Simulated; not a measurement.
Cost and result up the ladder for trans-ReH(PMe2Ph)(CO)4 (C12H12O4PRe) (30 atoms). The state is a singlet with charge 0. Geometry: PBE-D4/def2-SVP.

```xyz
30

C    -0.877    1.883    1.200
C     1.877    1.398    0.523
C     0.089   -0.818    0.951
C    -0.296   -1.970    0.240
C    -0.359   -3.217    0.880
C    -0.037   -3.327    2.240
C     0.349   -2.184    2.960
C     0.411   -0.938    2.320
C     1.165    2.133   -2.734
C    -2.052   -0.147   -2.193
C     0.681   -0.629   -2.849
C    -1.511    2.603   -2.071
O     2.051    2.821   -3.037
O    -3.029   -0.775   -2.198
O     1.294   -1.538   -3.231
O    -2.162    3.562   -1.988
P     0.170    0.824    0.104
Re   -0.393    0.965   -2.296
H    -0.777    1.103   -3.970
H    -0.570    1.818    2.263
H    -0.799    2.933    0.858
H    -1.931    1.560    1.103
H     1.996    2.441    0.169
H     2.080    1.354    1.611
H     2.607    0.761   -0.012
H    -0.549   -1.888   -0.826
H    -0.662   -4.108    0.309
H    -0.085   -4.305    2.743
H     0.603   -2.263    4.028
H     0.715   -0.054    2.902
```

The program on 2 threads of AMD EPYC 7R13 on a shared host and a share (18 GiB) of an NVIDIA H100 80GB HBM3. Times are rough, and most runs start from the orbitals of an earlier one. No level here is sound enough to serve as a yardstick. Binding counts from free atoms at the same level (C triplet, O triplet, P quartet, Re sextet, H doublet; other spins of the atoms weren't run), without zero-point energy or a counterpoise term.

In the def2 sets Re takes a core potential; there is no spin–orbit coupling. Single mean-field runs in def2-TZVP are fitted with def2-universal-jkfit. No other spin state of charge 0 was run. Another isomer (singlet) lies 0.16 eV lower at PBE0-D4/def2-TZVP; other spin states weren't run for this one.

Run but left out: BHLYP-D4/def2-TZVP (restricted singlet, unstable in another Hartree–Fock run and untested here); MP2/def2-SVP (restricted singlet, unstable towards broken spin symmetry).

| level | functions | wall time | binding energy per atom (eV) | remarks |
| --- | --- | --- | --- | --- |
| r2SCAN-D4/def2-TZVP | 645 | 10 s | 4.98 | restricted SCF unstable in HF |
| PBE-D4/def2-TZVP (with forces) | 645 | 11 s | 5.16 | restricted SCF unstable in HF |
| PBE0-D4/def2-TZVP | 645 | 12 s | 4.99 | restricted SCF unstable in HF |
| PBE-D4/def2-SVP | 334 | 12 s | 5.21 | restricted SCF unstable in HF |
| PBE0-D4/def2-SVP | 334 | 15 s | 5.03 | restricted SCF unstable in HF |
